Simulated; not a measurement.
Numerical settings for neutral francium, [Rn] 7s1. All-electron calculation, scalar-relativistic Kohn-Sham, LDA (Slater exchange, Perdew-Wang correlation), spin-polarised, spherical densities, point nucleus; open shells are filled with parallel spins first (spin-orbit coupling, left out, can overturn this in heavy ions). Program: a radial shooting solver on a logarithmic mesh with Libxc functionals. The defaults (mesh step 0.008 in ln r, mesh end at 40 bohr or more with all orbitals vanishing there, Anderson mixing 0.5 over 9 steps, residual threshold near 1e-9 with the energy settled to 1e-9 hartree or 1e-11 of itself, here a cap of 76 iterations) give E = -24246.099 hartree and 7s at -2.497 eV in 15 iterations. Run on one thread of a shared host, so times are rough (Arm Neoverse V2): 0.33 s of CPU time, 0.33 s wall, 15 iterations on 2728 mesh points. Changes against that run (0 stands for a change within the tolerance of the run):

| setting | iterations | converged | E (mhartree) | e(7s) (meV) | CPU (s) |
|---|---|---|---|---|---|
| mesh step in ln r 0.2 | 4 | no | diverged | - | 0.01 |
| mesh step in ln r 0.003 | 15 | yes | 0 | 0 | 0.86 |
| mesh step in ln r 0.12 | 4 | no | diverged | - | 0.02 |
| mesh end (bohr) 1 | 14 | level above zero | +5.29e+05 | +2.29e+06 | 0.29 |
| mesh end (bohr) 5 | 13 | level above zero | +343 | +9.45e+03 | 0.26 |
| residual threshold 1e-05 | 10 | yes | 0 | +0.07 | 0.26 |
| residual threshold 1e-13 | 24 | yes | 0 | 0 | 0.41 |
| mixing 1 | 12 | yes | 0 | 0 | 0.28 |
| linear mixing, mixing 1 | 76 | no | +2e+06 | +2.5e+03 | 5.8 |
| linear mixing, mixing 0.5 | 30 | yes | 0 | 0 | 0.55 |
| mixing history 20 | 22 | yes | 0 | 0 | 0.44 |
| iteration cap 2 | 2 | no | -253 | -1.96e+03 | 0.07 |

Settled on a wrong energy, with an occupied level pushed above zero by the early mesh end: mesh end (bohr) 1 (+529 hartree); mesh end (bohr) 5 (+0.343 hartree). Apart from these: no run marked as converged misses the energy by more than 1 mhartree. A mesh that ends early acts as a hard wall.
